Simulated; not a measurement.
Dispersion coefficients C6 (hartree bohr^6) between ground-configuration atoms and ions, from the Casimir-Polder integral (3/pi) of alpha_A(iw) alpha_B(iw). Calculated with a radial shooting solver on a logarithmic mesh with Libxc functionals: scalar-relativistic Kohn-Sham, LDA (Slater exchange, Perdew-Wang correlation), spin-polarised, spherical densities, finite nucleus; open shells are filled with parallel spins first (spin-orbit coupling, left out, can overturn this in heavy ions); Fermi nuclear charge, rms radius of each element as measured or else 0.836 A^(1/3) + 0.57 fm. Response by self-consistent Sternheimer equations with the Hartree and adiabatic LDA kernel, the relativistic mass of each level held fixed and spin-orbit coupling left out. For heavy and open-shell atoms this level of theory can miss by tens of per cent.

C6      Rn    Tl+    Pm+    Ac+    Pt+    Ge+
Rn   440.4
Tl+  259.9  155.7
Pm+  510.5  292.9  714.2
Ac+  723.7  415.1  976.8   1350
Pt+  227.7  137.4  252.5  357.9  121.6
Ge+  213.4  125.2  252.0  356.8  109.4  103.8

Static polarisabilities (bohr^3): Rn ([Rn]) 35.63, Tl+ ([Hg]) 19.33, Pm+ ([Xe] 4f5 6s1) 79.23, Ac+ ([Rn] 7s2) 95.85, Pt+ ([Xe] 4f14 5d9) 16.13, Ge+ ([Ar] 3d10 4s2 4p1) 18.19. The combination rule 2 Ca Cb / ((alpha_b/alpha_a) Ca + (alpha_a/alpha_b) Cb) gives 705.2 for Ac+-Rn, against 723.7 from the integral.

Cost: 6 timed runs behind this took 1.7 to 10 s of wall time each (median 3.6 s), on one thread (processor not recorded).
